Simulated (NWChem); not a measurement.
```tsv
	SMILES	formula	geometry optimised at
A	CC1(O)CC1	C4H8O	B3LYP/6-31G* (spherical d)
B	n1c(csc1)C#C	C5H3NS	PBE0/def2-SVP
C	c1sccc1C#N	C5H3NS	PBE0/def2-SVP
D	C#Cc1cncs1	C5H3NS	PBE0/def2-SVP
```

**Question.** Rank by dipole moment, lowest first, as NWChem gives it at PBE0/def2-TZVP. Flexible species stand in one conformer each, which need not be the lowest.

**Answer.** D (1.24 D), A (1.53 D), B (1.81 D), C (4.36 D)
